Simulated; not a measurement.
One elementary step

Start structure (C₅H₁₅OSi, doublet), relaxed at PBE0-D4/def2-TZVP:

```xyz
22
angstrom
H 1.6092 -0.7518 0.4704
C 0.8031 -1.3459 0.0314
Si -0.8546 -0.4986 0.2646
C -0.8674 1.1429 -0.6436
C -1.1462 -0.1991 2.0921
C -2.2142 -1.5970 -0.4198
O 2.4222 1.6999 0.3191
C 2.8992 1.6756 -0.9501
H 1.0276 -1.4951 -1.0288
H 0.8110 -2.3277 0.5130
H -0.1138 1.8203 -0.2329
H -0.6616 1.0087 -1.7095
H -1.8415 1.6317 -0.5535
H -0.3637 0.4407 2.5090
H -2.1078 0.2920 2.2649
H -1.1455 -1.1378 2.6529
H -3.1965 -1.1328 -0.2965
H -2.2362 -2.5634 0.0915
H -2.0685 -1.7885 -1.4866
H 2.2041 2.1080 -1.6840
H 3.2514 0.6830 -1.2650
H 3.7897 2.3350 -0.9386
```

The step: C₄H₁₂Si (C[Si](C)(C)C) + CH₃O ([CH3][O]) → C₄H₁₁Si ([CH2][Si]([CH3])([CH3])[CH3]) + CH₄O ([CH3][OH]); bonds formed: H1–O7; bonds broken: H1–C2. Program: an electronic-structure code. Basis: def2-TZVPP and def2-QZVPP. Cores are frozen in the correlated methods; orbitals are unrestricted. Extrapolation: Hartree–Fock as exp(−7.88 √X), correlation as X^−2.97. Energies below are by CCSD(T) at an estimated basis limit (MP2 extrapolated from triple and quadruple zeta, plus CCSD(T) − MP2 in triple zeta).

(1) What are the electronic barrier and the energy of the step, from the start structure to the end structure? (To be estimated.)

No T1 diagnostic of these runs exceeds 0.016. ⟨S²⟩ of the unrestricted Hartree–Fock references: 0.76 to 0.79 (a pure state has 0.75).

## Answers

(1) By the calculation: Barrier 0.471 eV; step energy -0.297 eV (downhill); reverse barrier, their difference, 0.768 eV. Barrier and step energy count from the start structure, the reverse barrier from the end structure.

The saddle point: One imaginary mode of 1434i cm⁻¹.
```json
{"pair": "H1–O7", "start (Å)": "2.59", "saddle (Å)": "1.26", "end (Å)": "0.97"}
{"pair": "H1–C2", "start (Å)": "1.09", "saddle (Å)": "1.26", "end (Å)": "2.19"}
```

Zero-point energy (harmonic, PBE0-D4): ZPE is 5.020 eV at the start and 4.939 eV at the saddle, so the barrier goes from 0.471 to 0.390 eV.

Radical steps of this kind take place in plasma deposition and etching.

Labels in which every atom is bracketed show which atoms are joined, not bond orders.

For scale, one of the runs: CCSD(T)/def2-TZVPP, 438 basis functions, launched by `dft run in.yaml --threads 4 --pin off --events-out ev --progress --plain --max-ram 46080MiB --backend cuda --devices 0, --max-vram 37GiB`. The run took 2.4 min on 4 CPU threads of an AMD EPYC 7R13 and a share of one NVIDIA H100 (shared host), with 2.1 GiB of host memory at its peak.
